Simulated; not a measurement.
Cm74+, configuration [Ar] 3d4. Method: Dirac Kohn-Sham, exchange-only PBE, spin-unpolarised, spherical densities, finite nucleus; open shells fill j = l - 1/2 first; Fermi nuclear charge, rms radius 5.8153 fm; computed with a radial shooting solver on a logarithmic mesh with Libxc functionals.

Spin-orbit splittings of the eigenvalues, e(l+1/2) - e(l-1/2), with zeta = 2 splitting/(2l+1) and mean radii in bohr:

shell	occ.	splitting (eV)	zeta (eV)	<r> j=l-1/2	<r> j=l+1/2
2p	6	4790	3193	0.04232	0.05292
3p	6	1235	823.6	0.1234	0.1402
3d	4	256.5	102.6	0.1195	0.1244

The run behind this took 0.05 s of wall time on one thread (processor not recorded).
